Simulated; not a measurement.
Computed with an electronic-structure code on PBE0-D4/def2-TZVP structures; ΔE is electronic, products minus reactants. CCSD(T)/CBS adds triple-zeta CCSD(T) − MP2 to the extrapolated MP2 energy (def2 sets, frozen cores). This one scheme is used for every species. DFT in def2-TZVPP. B3LYP here is the variant with VWN-RPA as its local correlation; programs differ in this. Each species was taken in one conformer, which may not be the lowest.

Reaction (cleavage of the Si–B bond): `F[SiH2]BC[SiH3]` + H–F → `F[SiH2]F` + `BC[SiH3]`

`F[SiH2]BC[SiH3]`:

```xyz
13

F    -1.939   -1.842    2.063
Si   -1.016   -0.544    1.840
B     0.405   -0.816    0.444
C     1.097    0.387   -0.204
Si    0.156    0.646   -1.840
H    -0.368   -0.230    3.147
H    -1.927    0.588    1.506
H     0.697   -1.920    0.076
H     1.023    1.343    0.322
H     2.127    0.211   -0.532
H    -1.307    0.745   -1.605
H     0.422   -0.482   -2.767
H     0.630    1.914   -2.451
```

H–F:

Cartesian coordinates in Å:
```
F -0.129 -0.017 0.441
H 0.129 0.017 -0.441
```

`F[SiH2]F`:

```xyz
5

F     0.645    0.463    1.336
Si   -0.021   -0.049   -0.008
F     0.029    1.134   -1.062
H     0.779   -1.173   -0.528
H    -1.433   -0.375    0.263
```

`BC[SiH3]`:

```xyz
10

B     1.396    0.540   -0.313
C     0.045    0.034   -0.828
Si   -0.987   -0.392    0.705
H     1.552    1.697   -0.043
H     2.294   -0.224   -0.102
H     0.087   -0.901   -1.396
H    -0.557    0.778   -1.358
H    -1.217    0.816    1.539
H    -2.302   -0.925    0.263
H    -0.310   -1.422    1.534
```

| level | ΔE (kJ/mol) |
| --- | --- |
| B3LYP-D4 | -170.4 |
| SCS-MP2/def2-QZVPP | -182.8 |
| HF/CBS(def2) | -206.8 |
| CCSD/CBS(def2) | -173.9 |

Task: What does CCSD(T)/CBS give? (Estimate.)

Result: the program gave: -169.8 kJ/mol. The listed levels differ from it by -0.6, -13.0, -37.0, -4.1 kJ/mol.

Largest T1 diagnostic among the species: 0.012.

The D4 term adds +9.7 kJ/mol with B3LYP and +5.7 kJ/mol with PBE0; it sums over pairs of atoms, weighted by their polarisabilities, and B3LYP, whose exchange is more repulsive, gets the larger term. From PBE to PBE0 (25 % exact exchange), in def2-TZVPP and without D4, ΔE moves by −6.1 kJ/mol. In def2-TZVPP, CCSD(T) changes the Hartree–Fock value by +32.6 kJ/mol (the triples alone add +4.1 kJ/mol) and MP2 changes it by +26.5 kJ/mol.

CCSD(T)/CBS has its own doubt, a few kJ/mol and more with outer-core shells, so smaller differences from it don't rank the levels.

Wall times of runs on species here (2 to 13 atoms): PBE0-D4/def2-TZVPP single point (4 runs), 0.15 to 3.9 s each; B3LYP-D4/def2-TZVPP single point (4 runs), 0.25 to 6.5 s each; PBE0-D4/def2-TZVP vibrational analysis (3 runs), 1.2 to 96 s each; PBE0-D4/def2-TZVP relaxation (4 runs), 0.76 to 67 s each; CCSD(T)/def2-TZVPP single point (4 runs), 0.25 s to 3.9 min each; MP2/def2-QZVPP single point (2 runs), 18 to 31 s each. They ran on 2 to 4 threads of Arm Neoverse V1 or Arm Neoverse V2 (where recorded). Some hosts were shared, so the times are rough. The program was a development build.
